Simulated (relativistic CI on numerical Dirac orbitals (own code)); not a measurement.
Radial Dirac CI calculation of Es¹²⁺: levels, rates and radial parameters.

Command:

```sh
python run_levels.py task.json out
```

Input:

```
atom Es  Z=99  charge=12  electrons=87
nucleus A=252  rms_radius_fm=5.8505
hamiltonian dirac-coulomb  breit=on  qed=on  c_scale=1
orbitals kli  potential=per-configuration
slater_scale 1
correlation none
mixing on
configurations
  [Xe] 4f14 5d10 5f5 6s2 6p2
  [Xe] 4f14 5d10 5f6 6s2 7s
end
```

Hardware: one thread of Neoverse-V2, on a shared host. Rates were computed among at most 60 levels.

Q: How large is the problem, and how long does it take?

A: 3434 determinants at the lowest M give 3434 levels; 19 SCF iterations in all; about 6.3 s of CPU and 0.17 GiB at the peak.
